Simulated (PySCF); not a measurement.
# Finite-field polarisability of Ne⁺ (neon, charge +1)

[He] 2s2 2p5, 2P determinant. Calculation: PySCF 2.14, in aug-cc-pVTZ-DK (5s4p3d2f, 46 functions); scalar relativity by spin-free X2C-1e. Frozen: 1s2. Energy changes in a uniform field (μhartree):

```
axis  F (au)        HF       MP2      CCSD   CCSD(T)
   x   0.012   -93.733   -97.579   -97.289   -97.634
   x   0.024  -374.956  -390.344  -389.185  -390.565
   y   0.013  -101.646  -107.330  -107.116  -107.655
   y   0.026  -406.666  -429.424  -428.568  -430.725
```

By symmetry the remaining axis equals y.

Q: Derive α along x at CCSD(T) from the two fields.

A: With ΔE = −αF²/2 − γF⁴/24, α = −(16 ΔE(F) − ΔE(2F))/(6F²) = 1.356 bohr³.

Q: And the mean polarisability at each level?

A: The components xx, yy, zz at CCSD(T) are 1.356, 1.274, 1.274, the third axis being equal by symmetry to one of the two computed. Means: HF 1.236, MP2 1.298, CCSD 1.295, CCSD(T) 1.301 bohr³.

The PySCF run behind this needed 15 s (wall time) on one thread of Arm Neoverse N1. The host was shared with other jobs. Work shared with other runs, such as the integrals, isn't counted.
